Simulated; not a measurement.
Geometry (Å), basis def2-TZVPD:
```xyz
2

Sn     0.00000     0.00000    -0.28455
O      0.00000     0.00000     1.77842
```

Output of a run of the program:

```
WARN dft: RAYON_NUM_THREADS=1 ignored (pool sized by the plan → 1); use --threads N
Functional definition: BHLYP
integrals: 0.02 GiB planned
749 factors; their error is unknown
mean field: 0.31 GiB planned
mean field evaluation 1: about -7830.3039 eV, gradient 8.8e1 eV
mean field evaluation 2: about -7604.7244 eV, gradient 1.6e2 eV
mean field evaluation 4: about -7865.1005 eV, gradient 1.0e1 eV
mean field evaluation 8: about -7865.8666 eV, gradient 4.3e-1 eV
mean field evaluation 16: about -7866.0531 eV, gradient 9.7e-4 eV
mean field evaluation 32: about -7866.8774 eV, gradient 2.1e-5 eV
mean field -7866.87744240 eV, -289.1024136472 hartree, gradient 2.0e-5 eV, S^2 0.760410; 3 other end points of the search recorded, 0 dependent functions left out
reference -7866.87757823 eV, -289.1024186390 hartree; 15, 14 occupied and 81, 82 virtual orbitals, 749 factors
Total energy: -7866.87757823 eV, -289.1024186390 hartree
```

Problem. Write an input that produces this run.

Solution. One answer among several that fit: 
Input:
```yaml
crystal:
  periodic: [false, false, false]
  atoms:
    - {symbol: Sn, position_ang: [-0.00000000, -0.00000000, -0.28454779]}
    - {symbol: O, position_ang: [0.00000000, 0.00000000, 1.77842369]}
basis:
  gaussian:
    orbitals: def2-TZVPD
hamiltonian:
  xc: {name: BHLYP}
total_charge: 1
magnetization: {spin_polarized: true, initial_magnetization: 1}
```
